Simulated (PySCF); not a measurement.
Compound: C2H5BBrP.
SMILES with atom numbers: `[CH2:1]=[CH:2][B:3]([PH2:4])[Br:5]` (hydrogens: H6, H7 on C1; H8 on C2; H9, H10 on P4)

Method: PBE0-D3(BJ)/def2-SVP geometry optimisation, gas phase (PySCF 2.14.0); density fitting, grid level 1; the optimiser is geomeTRIC in internal coordinates, started from a GFN2-xTB structure with every atom displaced at random (about 0.01 Å).

The end geometry, which sets the zero of energy:
```
atom  x, y, z in Å
C1     -1.5543    0.3966    0.3110
C2     -0.2553    0.1399    0.0863
B3      0.9001    0.6303    0.9912
P4      2.7123    0.2607    0.5596
Br5     0.5525    1.8048    2.4784
H6     -2.3473    0.0115   -0.3386
H7     -1.8689    1.0063    1.1651
H8     -0.0022   -0.4800   -0.7836
H9      3.2633    0.0688    1.8543
H10     2.5882   -1.1073    0.1854
```

Task: These geometries come from the run, each turned onto the end geometry. Order them by energy, lowest first.
A.
```
atom  x, y, z in Å
C1     -1.5424    0.3507    0.3401
C2     -0.2366    0.2176    0.0381
B3      0.9212    0.6983    0.9392
P4      2.7211    0.2189    0.5805
Br5     0.5857    1.9215    2.4061
H6     -2.3267   -0.0689   -0.2940
H7     -1.8583    0.8731    1.2469
H8      0.0194   -0.3276   -0.8781
H9      3.1900   -0.0007    1.9107
H10     2.5149   -1.1514    0.2197
```
B.
```
atom  x, y, z in Å
C1     -1.5222    0.3376    0.3437
C2     -0.2510    0.1871    0.0741
B3      0.8936    0.6799    0.9638
P4      2.7366    0.2337    0.5751
Br5     0.5832    1.8860    2.3697
H6     -2.3230   -0.0142   -0.3046
H7     -1.8643    0.8923    1.2194
H8      0.0311   -0.3573   -0.8266
H9      3.1701   -0.0216    1.8707
H10     2.5342   -1.0919    0.2240
```
C.
```
atom  x, y, z in Å
C1     -1.5529    0.3640    0.3280
C2     -0.2484    0.1911    0.0654
B3      0.9126    0.6651    0.9725
P4      2.7225    0.2298    0.5748
Br5     0.5863    1.8817    2.4246
H6     -2.3378   -0.0357   -0.3246
H7     -1.8821    0.9190    1.2146
H8      0.0087   -0.3764   -0.8390
H9      3.2287    0.0253    1.8826
H10     2.5508   -1.1324    0.2102
```

Result: C (0.003 eV), A (0.009 eV), B (0.117 eV).

In the order of the answer:

| step | E above end (eV) | largest force (eV/Å) | rms force component (eV/Å) | rms distance from end (Å) | rms bond change (Å) | bond most changed (Å) |
| --- | --- | --- | --- | --- | --- | --- |
| 3 | 0.003 | 0.15 | 0.052 | 0.071 | 0.003 | B3–Br5 -0.004 |
| 1 | 0.009 | 0.32 | 0.115 | 0.114 | 0.006 | B3–Br5 +0.013 |
| 0 | 0.117 | 2.22 | 0.675 | 0.095 | 0.029 | B3–Br5 -0.048 |

What follows is the cost of the whole optimisation. On AMD EPYC 9R45, one thread, no GPU (shared host), this took 21 s wall and 0.51 GiB of memory at its peak.
